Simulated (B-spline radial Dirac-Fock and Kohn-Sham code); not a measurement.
Subshell cross sections of Mg²⁺, photon energy 128 eV

System: magnesium as Mg²⁺, [He] 2s2 2p6.

Method: Dirac-Hartree-Slater photoionisation with all multipoles and Dirac-Fock thresholds. Computed with a B-spline atomic structure program. The asymmetry parameter β is from the dipole term alone. Kinetic energies are from the vacuum level.

The last column is dσ/dΩ = σ/(4π) · [1 − (β/2) P₂(cos θ)] at θ = 0° from the beam of unpolarised light.

```csv
subshell,electrons,binding (eV),kinetic (eV),σ (kb),β,dσ/dΩ (kb/sr)
2s,2,119.6,8.37,568,2.00,≈ 0
2p1/2,2,78.79,49.21,1340,1.34,34.9
2p3/2,4,78.52,49.48,?,?,?
```

Problem. What are σ and β for 2p3/2?

Solution. σ = 2670 kb, the largest of all subshells and 58 % of the total, and β = 1.35, which gives dσ/dΩ = 69.4 kb/sr.

At such low photon energies correlation between channels can change these cross sections by tens of per cent.

Run: 1.8 s of CPU time on 1 thread of Neoverse-N1 (shared host), peak memory 0.31 GiB.
